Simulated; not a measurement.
Program: an electronic-structure code.

Input:

```yaml
crystal:
  lattice:
    - [8.193213, 0.0, 0.0]
    - [0.0, 8.193213, 0.0]
    - [0.0, 0.0, 8.193213]
  atoms:
    - { symbol: C, position: [0.88045238, 1.06152614, 0.84040716] }
    - { symbol: C, position: [0.90268932, 0.8811773, 0.81313498] }
    - { symbol: H, position: [0.88185305, 1.11914978, 0.7234219] }
    - { symbol: H, position: [0.75841288, 1.09455178, 0.88452141] }
    - { symbol: H, position: [0.96884372, 1.09879068, 0.9380309] }
    - { symbol: H, position: [0.87074043, 0.82270577, 0.93785309] }
    - { symbol: H, position: [0.82451978, 0.83778379, 0.70140042] }
    - { symbol: H, position: [1.02301435, 0.84818043, 0.78344843] }
    - { symbol: C, position: [0.39102657, 1.02851916, 0.87080177] }
    - { symbol: C, position: [0.46276594, 0.88882429, 0.76543899] }
    - { symbol: H, position: [0.33303227, 1.13028038, 0.79913288] }
    - { symbol: H, position: [0.31004953, 0.96229002, 0.94654105] }
    - { symbol: H, position: [0.48547429, 1.07681013, 0.94541683] }
    - { symbol: H, position: [0.57614919, 0.82851703, 0.81914131] }
    - { symbol: H, position: [0.38279704, 0.78157513, 0.73858025] }
    - { symbol: H, position: [0.49807817, 0.93949432, 0.63886252] }
    - { symbol: O, position: [0.73964442, 0.53368462, 0.33177094] }
    - { symbol: C, position: [0.85739733, 0.44569874, 0.32733037] }
    - { symbol: H, position: [0.84933343, 0.33311133, 0.2481278] }
    - { symbol: H, position: [0.96219077, 0.46583339, 0.40502693] }
    - { symbol: O, position: [0.22481603, 0.35950192, 0.05342246] }
    - { symbol: C, position: [0.3730608, 0.37756457, 0.04749655] }
    - { symbol: H, position: [0.46489068, 0.29057397, 0.10470264] }
    - { symbol: H, position: [0.42812412, 0.49308584, -0.02070142] }
    - { symbol: O, position: [0.56793875, 0.14793205, 0.41080012] }
    - { symbol: C, position: [0.55067991, 0.22777451, 0.52943763] }
    - { symbol: H, position: [0.42152834, 0.21711204, 0.58091027] }
    - { symbol: H, position: [0.63221232, 0.32029457, 0.57691873] }
    - { symbol: O, position: [0.07815557, 0.78191825, 0.46546969] }
    - { symbol: C, position: [0.07467562, 0.81569403, 0.31823628] }
    - { symbol: H, position: [0.15174728, 0.91713987, 0.25873082] }
    - { symbol: H, position: [-0.00476351, 0.74608543, 0.22400529] }
    - { symbol: O, position: [0.37356002, 0.70378963, 0.17901474] }
    - { symbol: C, position: [0.50209042, 0.77646807, 0.19997218] }
    - { symbol: H, position: [0.61706695, 0.72041428, 0.14635028] }
    - { symbol: H, position: [0.49802784, 0.9002287, 0.26983446] }
    - { symbol: O, position: [0.72573333, 0.43602057, 0.85570994] }
    - { symbol: C, position: [0.86475579, 0.48294851, 0.86984415] }
    - { symbol: H, position: [0.96662437, 0.4199929, 0.79950764] }
    - { symbol: H, position: [0.89828948, 0.592995, 0.94427528] }
basis:
  ecutwfc: 420.0
kpoints:
  mp_grid: { grid: [1, 1, 1] }
hamiltonian:
  xc: pbesol
scf:
  occupations: { method: fermi_dirac, width: 0.05 }
  lower_state_search: "off"
  max_iter: 2
md:
  timestep: 0.5
  n_steps: 25
  ensemble: npt_langevin
  temperature: 350.0
  initial_velocities: maxwell_boltzmann
  seed: 326092
  friction: 0.01
  pressure: 10.0
  fix_cell: []
```

Command:

```bash
$ dft run input.yaml --threads 1 --pin off --max-ram 3072MiB --backend cpu --events-out ev --progress --plain --runs-dir out
```

Question: Does this input run?

Answer: The run did not converge.

```
[...]
Error: did not converge after 2 iterations: dr2 = 6.30e-2 (threshold 4.00e-8), under the density mixer `msr1`, which `scf.mixing.algorithm: auto` chose by the deck's other keys (type `scf.mixing.algorithm: msr1` to keep it); raise `scf.max_iter`, which need not help a stalled SCF, or adjust the mixing (`scf.mixing`) or, under a smearing, its width (`scf.occupations.width`, in either direction: another width is another result); this run sums exchange and correlation on more points than the dense …
```

The run behind this (40 atoms in its input, 2 SCF iterations) lasted 2.1 s of wall time on one thread of Arm Neoverse V2, with a peak memory of 0.48 GiB. The host was shared, so the time is rough. The program was a development build.
